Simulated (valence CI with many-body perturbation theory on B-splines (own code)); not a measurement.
Energy levels of Ts LXXXVII

Calculated by valence CI with perturbative core correlation (CI+MBPT): three valence electrons over a frozen Dirac-Fock core [Ar] 3d10, a basis of 9 s, 9 p, 8 d, 6 f, 3 g, 1 h functions for each j, with the one-electron correlation potential Σ1 (screened to all orders), the two-electron term Σ2, the three-electron term Σ3, Breit, model QED; selected single and double excitations, second order for the rest, scaled by the run's own slope (own B-spline code, finite nucleus).

No measured spectrum was set against this ion. As an estimate, large intervals hold to a few tenths of a per cent, small ones and those within an open d or f shell to about a per cent. The start configuration was taken from a lighter ion of the sequence.

Levels 1 to 32 of 32, with energies above the lowest level, (4s^2 4p1/2) J=1/2. "Leading %" is the weight of the configuration and term that name the level; weights of strongly mixed levels are sums over their largest components and can fall short, so below about 35 % the name and the second component can differ from the true leading terms, or belong to a minority configuration. In the jj column 3d3/2^4 stands for four electrons in 3d with j = 3/2. Lifetimes count E1, E2, E3, M1 and M2 decay at the calculated energies, and are blank where another channel may lead or the interval is too uncertain; long ones can be off by a factor of two.

```
No.  Configuration  Term    J  E (eV)  Leading %              Leading jj  Lifetime   Second component
  1         4s2 4p   2P°  1/2     0.0        100      4s^2 4p1/2 (100 %)                             
  2         4s 4p2    4P  1/2   221.3         46      4s 4p1/2^2 (100 %)   8.18 ps     33 % 4s 4p2 2S
  3         4s2 4p   2P°  3/2  1261.1        100      4s^2 4p3/2 (100 %)   38.0 ps                   
  4         4s 4p2    4P  3/2  1453.7         86  4s 4p1/2 4p3/2 (100 %)   1.14 ps     11 % 4s 4p2 2D
  5         4s 4p2    2D  5/2  1471.0         65  4s 4p1/2 4p3/2 (100 %)   17.7 ps     34 % 4s 4p2 4P
  6         4s 4p2    2D  3/2  1491.2         54   4s 4p1/2 4p3/2 (96 %)   27.3 fs     39 % 4s 4p2 2P
  7         4s 4p2    2P  1/2  1494.4         67  4s 4p1/2 4p3/2 (100 %)   16.6 fs     32 % 4s 4p2 4P
  8         4s2 4d    2D  3/2  1590.2         95       4s^2 4d3/2 (95 %)   13.6 fs                   
  9            4p3   2P°  3/2  1712.2         47    4p1/2^2 4p3/2 (95 %)   39.7 fs       26 % 4p3 2D°
 10       4s 4p 4d   4F°  3/2  1766.2         74   4s 4p1/2 4d3/2 (98 %)    411 fs  19 % 4s 4p 4d 2D°
 11       4s 4p 4d   2F°  5/2  1783.6         38  4s 4p1/2 4d3/2 (100 %)   6.23 ps  37 % 4s 4p 4d 4F°
 12         4s2 4d    2D  5/2  1801.4         99       4s^2 4d5/2 (99 %)    329 fs                   
 13       4s 4p 4d   4D°  1/2  1808.2         52  4s 4p1/2 4d3/2 (100 %)   14.6 fs  42 % 4s 4p 4d 2P°
 14       4s 4p 4d   2P°  3/2  1813.4         33   4s 4p1/2 4d3/2 (97 %)   11.8 fs  26 % 4s 4p 4d 4D°
 15       4s 4p 4d   4P°  5/2  1995.6         38  4s 4p1/2 4d5/2 (100 %)    339 fs  32 % 4s 4p 4d 4D°
 16       4s 4p 4d   2F°  7/2  2010.2         42   4s 4p1/2 4d5/2 (99 %)    378 fs  35 % 4s 4p 4d 4F°
 17         4p2 4d    2D  3/2  2019.2         44    4p1/2^2 4d3/2 (99 %)   2.12 ps     32 % 4p2 4d 4F
 18       4s 4p 4d   2F°  5/2  2020.7         49   4s 4p1/2 4d5/2 (99 %)    344 fs  25 % 4s 4p 4d 2D°
 19       4s 4p 4d   2P°  3/2  2023.2         40   4s 4p1/2 4d5/2 (99 %)    228 fs  30 % 4s 4p 4d 2D°
 20         4s2 4f   2F°  5/2  2126.1         99       4s^2 4f5/2 (99 %)    518 fs                   
 21         4s2 4f   2F°  7/2  2196.5         99       4s^2 4f7/2 (99 %)   1.10 ps                   
 22         4p2 4d    2D  5/2  2246.6         37    4p1/2^2 4d5/2 (98 %)    347 fs     18 % 4p2 4d 4D
 23       4s 4p 4f    4G  5/2  2316.9         67  4s 4p1/2 4f5/2 (100 %)    470 fs   11 % 4s 4p 4f 2F
 24       4s 4p 4f    2G  7/2  2332.3         37   4s 4p1/2 4f5/2 (99 %)    508 fs   36 % 4s 4p 4f 4G
 25       4s 4p 4f    2D  5/2  2341.6         31   4s 4p1/2 4f5/2 (99 %)    493 fs   25 % 4s 4p 4f 2F
 26       4s 4p 4f    4F  3/2  2342.2         46  4s 4p1/2 4f5/2 (100 %)    415 fs   42 % 4s 4p 4f 2D
 27       4s 4p 4f    4D  7/2  2391.4         39  4s 4p1/2 4f7/2 (100 %)   1.20 ps   28 % 4s 4p 4f 4F
 28       4s 4p 4f    2G  9/2  2406.8         42  4s 4p1/2 4f7/2 (100 %)   1.30 ps   32 % 4s 4p 4f 4G
 29       4s 4p 4f    2G  7/2  2411.5         43  4s 4p1/2 4f7/2 (100 %)   1.12 ps   28 % 4s 4p 4f 2F
 30       4s 4p 4f    2D  5/2  2414.5         42   4s 4p1/2 4f7/2 (98 %)    897 fs   29 % 4s 4p 4f 2F
 31         4p2 4f   2F°  5/2  2567.0         42   4p1/2^2 4f5/2 (100 %)    417 fs    29 % 4p2 4f 4G°
 32         4p2 4f   2F°  7/2  2642.0         38   4p1/2^2 4f7/2 (100 %)    945 fs    17 % 4p2 4f 4F°
```

The ionisation energy to 4s2 1S_0 of the next ion comes out as 8895.3 eV. All 32 levels together are meant to be complete up to 2669.7 eV.

The calculation behind this took 33 s on one thread of Arm Neoverse V1. The host was shared, so the time is rough.
